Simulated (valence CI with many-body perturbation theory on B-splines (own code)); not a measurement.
# Level structure of Rg VII

Computed by configuration interaction combined with many-body perturbation theory (CI+MBPT): five valence electrons over a frozen Dirac-Fock core [Rn] 5f14, a basis of 7 s, 7 p, 8 d, 6 f, 4 g, 1 h functions for each j, with the one-electron correlation potential Σ1, the two-electron term Σ2, the three-electron term Σ3, Breit, model QED; selected CI, second order for the rest, scaled by the run's own slope (own B-spline code, finite nucleus).

No measured levels were compared; by estimate terms of the open shell hold to 2 to 4 % of their energy, and close levels can change places; different configurations can be misplaced against each other by 1,000 to 8,000 cm⁻¹. Among the levels kept, up to 1600 cm⁻¹ of a level comes from second order outside the variational space, and about a tenth of that is noise between levels of different J, which matters for small intervals. The start configuration was taken from a lighter ion of the sequence.

Levels 46 to 90 of 209, with energies above the lowest level, (6d3/2^4 6d5/2) J=5/2. "Leading %" is the weight of the configuration and term that name the level; weights of strongly mixed levels are sums over their largest components and can fall short. In the jj column 3d3/2^4 stands for four electrons in 3d with j = 3/2.

```csv
No.,Configuration,Term,J,E (cm⁻¹),Leading %,Second component,Leading jj,g
46,6d5,2G,7/2,105340,39,18 % 6d4.7s 2F,6d3/2 6d5/2^4 (39 %),1.100
47,6d5,2D,5/2,105360,33,10 % 6d4.7s 2D,6d3/2^2 6d5/2^3 (26 %),1.181
48,6d4.7s,4H,11/2,107250,65,24 % 6d4.7s 4G,6d3/2^2 6d5/2^2 7s (93 %),1.158
49,6d4.7s,4F,3/2,107690,28,21 % 6d4.7s 4P,6d3/2^2 6d5/2^2 7s (77 %),1.131
50,6d4.7s,4H,13/2,111040,61,37 % 6d4.7s 2I,6d3/2^2 6d5/2^2 7s (94 %),1.172
51,6d4.7s,4H,7/2,111730,29,19 % 6d4.7s 4F,6d3/2^2 6d5/2^2 7s (81 %),1.057
52,6d4.7s,4D,3/2,113010,60,23 % 6d4.7s 4P,6d3/2^2 6d5/2^2 7s (88 %),1.299
53,6d5,2P,1/2,113440,62,21 % 6d5 2S,6d3/2 6d5/2^4 (66 %),1.089
54,6d4.7s,4D,5/2,114710,46,28 % 6d4.7s 4G,6d3/2^2 6d5/2^2 7s (83 %),1.146
55,6d4.7s,4F,5/2,115100,42,28 % 6d4.7s 4D,6d3/2^2 6d5/2^2 7s (86 %),1.179
56,6d4.7s,2H,9/2,116270,33,22 % 6d4.7s 4H,6d3/2^2 6d5/2^2 7s (81 %),1.069
57,6d4.7s,4D,1/2,119360,68,18 % 6d4.7s 2P,6d3/2^2 6d5/2^2 7s (91 %),0.326
58,6d4.7s,4G,9/2,119810,40,28 % 6d4.7s 2G,6d3/2^2 6d5/2^2 7s (76 %),1.134
59,6d5,2D,3/2,120040,20,20 % 6d4.7s 2P,6d3/2^2 6d5/2^2 7s (55 %),0.995
60,6d4.7s,2F,7/2,120140,30,29 % 6d4.7s 4D,6d3/2^2 6d5/2^2 7s (83 %),1.202
61,6d4.7s,2I,11/2,120240,52,33 % 6d4.7s 2H,6d3/2^2 6d5/2^2 7s (94 %),1.019
62,6d4.7s,2G,7/2,123530,47,20 % 6d4.7s 4G,6d3/2^2 6d5/2^2 7s (74 %),1.018
63,6d4.7s,2F,5/2,126350,25,22 % 6d4.7s 4P,6d3/2^2 6d5/2^2 7s (64 %),1.139
64,6d4.7s,4F,9/2,127270,55,21 % 6d4.7s 2H,6d3/2^2 6d5/2^2 7s (69 %),1.245
65,6d4.7s,4F,3/2,127890,38,20 % 6d4.7s 2D,6d3/2^2 6d5/2^2 7s (53 %),0.824
66,6d4.7s,4P,5/2,129060,32,18 % 6d4.7s 4F,6d3/2^2 6d5/2^2 7s (76 %),1.253
67,6d5,2D,3/2,129620,34,16 % 6d4.7s 4F,6d3/2 6d5/2^4 (37 %),0.840
68,6d5,2D,5/2,132260,40,15 % 6d5 2F,6d5/2^5 (58 %),1.161
69,6d4.7p,4D°,1/2,133990,34,21 % 6d4.7p 2P°,6d3/2^4 7p1/2 (92 %),0.743
70,6d4.7s,4D,7/2,135350,28,25 % 6d4.7s 4F,6d3/2 6d5/2^3 7s (52 %),1.218
71,6d4.7s,2G,9/2,138590,39,30 % 6d4.7s 4F,6d3/2 6d5/2^3 7s (51 %),1.196
72,6d4.7s,4G,11/2,139520,59,28 % 6d4.7s 4H,6d3/2 6d5/2^3 7s (96 %),1.198
73,6d4.7s,4P,5/2,139770,30,22 % 6d4.7s 2D,6d3/2^2 6d5/2^2 7s (67 %),1.314
74,6d4.7s,2F,7/2,141980,36,23 % 6d4.7s 2G,6d3/2^2 6d5/2^2 7s (67 %),1.104
75,6d3.7s2,4F,3/2,142720,32,18 % 6d3.7s2 2D,6d3/2^3 7s^2 (53 %),0.784
76,6d4.7s,2I,13/2,142820,61,37 % 6d4.7s 4H,6d3/2 6d5/2^3 7s (94 %),1.135
77,6d4.7s,4D,1/2,143680,57,16 % 6d4.7s 2P,6d3/2 6d5/2^3 7s (89 %),0.751
78,6d4.7s,2F,5/2,145150,35,21 % 6d4.7s 4D,6d3/2 6d5/2^3 7s (86 %),1.060
79,6d4.7s,4D,7/2,145510,37,30 % 6d4.7s 2G,6d3/2 6d5/2^3 7s (91 %),1.094
80,6d4.7s,4D,3/2,145710,27,19 % 6d4.7s 2P,6d3/2^2 6d5/2^2 7s (45 %),1.219
81,6d4.7s,4P,1/2,148120,45,23 % 6d4.7s 2S,6d3/2 6d5/2^3 7s (46 %),2.059
82,6d4.7s,2P,3/2,149720,21,17 % 6d4.7s 4P,6d3/2 6d5/2^3 7s (54 %),0.987
83,6d4.7s,2G,9/2,150950,48,15 % 6d4.7s 2H,6d3/2 6d5/2^3 7s (83 %),1.101
84,6d4.7s,2H,11/2,151390,59,33 % 6d4.7s 2I,6d3/2 6d5/2^3 7s (96 %),1.040
85,6d4.7s,2F,5/2,151700,29,27 % 6d4.7s 4F,6d3/2 6d5/2^3 7s (66 %),1.153
86,6d4.7s,2F,7/2,153060,27,24 % 6d4.7s 4D,6d3/2 6d5/2^3 7s (88 %),1.178
87,6d4.7s,4F,3/2,153510,27,22 % 6d4.7s 4P,6d3/2 6d5/2^3 7s (78 %),1.009
88,6d4.7p,4P°,1/2,154680,36,22 % 6d4.7p 6F°,6d3/2^3 6d5/2 7p1/2 (94 %),1.645
89,6d4.7s,2F,5/2,158350,33,33 % 6d4.7s 2D,6d3/2 6d5/2^3 7s (77 %),1.051
90,6d4.7p,6F°,3/2,158990,43,31 % 6d4.7p 4D°,6d3/2^3 6d5/2 7p1/2 (92 %),1.109
```

Where two levels of one J and parity lie close, their mixing, g and order are uncertain.

Run time: the run behind this took 16 min (wall time) on one thread of Intel Xeon at 2.3 GHz. The host was shared with other jobs.
